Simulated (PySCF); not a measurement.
Run record: geometry optimisation, `C[C@@H]1C[S@+](C)[GaH2-][S]1`.

Method: PBE0-D3(BJ)/def2-SVP geometry optimisation, gas phase (PySCF 2.14.0). Start geometry: GFN2-xTB. The input is one job of a driver script: a line of settings, then coordinates in Å.

Input:
```
{"job": {"xc": "PBE0", "basis": "def2-SVP", "d3": "d3bj", "grid": 1, "kind": "geom"}, "charge": 0, "multiplicity": 1}
C     -2.624916    -0.072268     0.227802
C     -1.190263    -0.398777    -0.152577
C     -0.269244    -0.220768     1.047000
S      1.471846    -0.681077     0.698138
C      2.278812     0.947702     0.741824
Ga     1.157989    -0.565627    -1.832341
S     -0.666118     0.707351    -1.548330
H     -2.970313    -0.739645     1.015735
H     -2.695805     0.956881     0.572504
H     -3.269158    -0.186367    -0.639549
H     -1.130745    -1.438265    -0.506811
H     -0.270124     0.816125     1.381683
H     -0.591748    -0.867814     1.865166
H      3.325743     0.782219     0.498563
H      2.190909     1.353523     1.745337
H      1.826151     1.614357     0.004637
H      2.517140     0.066304    -2.249311
H      0.901083    -2.067537    -2.161105
```

Output:
```
step   0  E = -2879.00324584  max force = 0.010320
step   1  E = -2879.00659216  max force = 0.003281
step   2  E = -2879.00691517  max force = 0.001477
step   3  E = -2879.00700220  max force = 0.000539
step   4  E = -2879.00708096  max force = 0.000904
step   5  E = -2879.00714433  max force = 0.001068
step   6  E = -2879.00719490  max force = 0.000872
step   7  E = -2879.00721207  max force = 0.000430
step   8  E = -2879.00721553  max force = 0.000191
optimisation converged
```

Energies in Eh; «max force» is the largest Cartesian gradient component in Eh/bohr.

**Question.** How much energy does the optimisation release, in kJ/mol?

**Answer.** E(step 0) − E(last step) = 0.003970 Eh, which is 10.4 kJ/mol.

**Question.** Give the first gradient maximum in eV/Å.

**Answer.** With 1 Eh/bohr = 51.422 eV/Å, 0.531 eV/Å.

Main results: final energy -2879.00722 Eh after 8 steps; dipole 3.96 D.

**Question.** Give the final coordinates.

**Answer.** 0.166 Å rms from the input after alignment:
```
atom  x, y, z in Å
C1    -2.5787    0.0102    0.1805
C2    -1.1669   -0.4136   -0.1916
C3    -0.2531   -0.3363    1.0323
S4     1.5196   -0.6208    0.6836
C5     2.1602    1.0667    0.7930
Ga6    1.2890   -0.7116   -1.8326
S7    -0.5312    0.6196   -1.5655
H8    -2.9674   -0.5977    1.0137
H9    -2.6009    1.0693    0.4825
H10   -3.2533   -0.1103   -0.6784
H11   -1.1885   -1.4598   -0.5420
H12   -0.3222    0.6566    1.5018
H13   -0.5436   -1.0879    1.7835
H14    3.2065    1.0357    0.4613
H15    2.1130    1.4115    1.8349
H16    1.5728    1.7170    0.1286
H17    2.6005   -0.0141   -2.3392
H18    0.9376   -2.2316   -2.0303
```

On Arm Neoverse V1, one thread, no GPU, shared host with 32 logical CPUs at a one-minute load of 33, this took 2.7 min and 0.86 GiB of memory at its peak.
Labels such as C1 count atoms from 1, the log's own numbers from 0.
